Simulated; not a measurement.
F2HO2V (`[O]=[V]([OH])([F])[F]`). Charge 0, multiplicity 1.

```xyz
6

O    -0.962   -0.334    1.248
V     0.004    0.330    0.240
O     0.298   -0.794   -1.056
F    -0.724    1.763   -0.380
F     1.485    0.704    1.038
H    -0.101   -1.669   -1.090
```

What are the harmonic wavenumbers in cm⁻¹ at PBE0-D4/def2-TZVP (finite differences of forces, unscaled)? (Estimate.)

The calculation gave: 211, 223, 264, 294, 311, 443, 672, 745, 813, 841, 1163, 3872.

Is this a minimum?

Yes, all 12 modes are real.

Give the ideal-gas thermochemistry at 298.15 K and 1 bar (rigid rotor, harmonic oscillator; point group Cs, symmetry number 1).

Zero-point energy 58.9 kJ/mol; H(298) − E = 76.8 kJ/mol; entropy 321.5 J/(mol·K), of which translation 168.8, rotation 109.8, vibration 42.9; G(298) − E = -19.1 kJ/mol.

And at 400, 500, 600, 800 and 1000 K?


```json
{"T (K)": "400", "H − E (kJ/mol)": "86.4", "S (J/mol/K)": "349.1", "G − E (kJ/mol)": "-53.3"}
{"T (K)": "500", "H − E (kJ/mol)": "96.7", "S (J/mol/K)": "372.0", "G − E (kJ/mol)": "-89.3"}
{"T (K)": "600", "H − E (kJ/mol)": "107.5", "S (J/mol/K)": "391.8", "G − E (kJ/mol)": "-127.6"}
{"T (K)": "800", "H − E (kJ/mol)": "130.3", "S (J/mol/K)": "424.6", "G − E (kJ/mol)": "-209.3"}
{"T (K)": "1000", "H − E (kJ/mol)": "154.0", "S (J/mol/K)": "451.0", "G − E (kJ/mol)": "-297.0"}
```

Wall-clock times of runs on this molecule (6 atoms): PBE0-D4/def2-TZVP relaxation, 44 s; PBE0-D4/def2-TZVP vibrational analysis, 1.7 min. They ran on 4 threads (processor not recorded). The program was a development build.
